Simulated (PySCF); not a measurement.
**`InChI=1S/C3H11ClSi3/c4-6-7-2-1-3(7)5/h3,7H,1-2,6H2,5H3/t3-,7+/m1/s1`**

Geometry (Å), atoms numbered from 1 in this order:
```xyz
18

Si    1.748    1.393   -1.308
C     0.540    0.055   -0.730
C     1.176   -1.244   -0.186
C     0.229   -1.540    0.990
Si   -0.501    0.232    0.882
Si   -2.780    0.578    0.763
Cl   -3.622   -0.545   -0.698
H     2.577    0.884   -2.405
H     2.615    1.774   -0.190
H     0.987    2.558   -1.767
H    -0.127   -0.190   -1.562
H     2.188   -1.063    0.176
H     1.224   -2.044   -0.926
H    -0.487   -2.321    0.741
H     0.737   -1.844    1.903
H     0.125    1.135    1.867
H    -3.499    0.224    1.988
H    -3.138    1.963    0.450
```

Method: TDDFT PBE0/def2-SVPD circular dichroism and optical rotation, one conformer, gas phase (PySCF). Geometry: GFN2-xTB.

The molecule is flexible and this is one conformer; a measurement averages over conformers.

Stereocentres: C2 R, Si5 S.

**Question.** Give the optical rotatory dispersion at 633, 589.3, 546, 436, 405, 365, 355 nm.

**Answer.** [α] in deg dm⁻¹ (g/mL)⁻¹:
| λ (nm) | origin-invariant length gauge | modified velocity gauge | length gauge (centre of mass) | isotropic polarisability (au) |
| --- | --- | --- | --- | --- |
| 633 | +153.8 | +167.4 | +154.7 | 134.7 |
| 589.3 | +181.3 | +197.2 | +182.3 | 135.4 |
| 546 | +217.0 | +236.0 | +218.2 | 136.2 |
| 436 | +381.1 | +413.7 | +383.0 | 139.8 |
| 405 | +465.3 | +504.8 | +467.6 | 141.5 |
| 365 | +628.2 | +680.8 | +631.2 | 144.4 |
| 355 | +683.9 | +740.8 | +687.0 | 145.3 |

**Question.** And for the mirror image at 589.3 nm?

**Answer.** -181.3 deg dm⁻¹ (g/mL)⁻¹ (origin-invariant length gauge): the same size and the opposite sign.

**Question.** What is the molar rotation [Φ] = [α]·M/100 of the geometry above at 589.3 nm?

**Answer.** With M = 166.83 g/mol, +302.5 deg cm² dmol⁻¹ (origin-invariant length gauge).

The first excitation lies at 5.90 eV (210 nm) with R = +7.0 × 10⁻⁴⁰ esu² cm² (velocity form).

The PySCF run behind this (18 atoms in its input) took 2.1 min of wall time on one thread of Arm Neoverse V2, with a peak memory of 1.1 GiB. The host was shared with other jobs, which can slow a run.
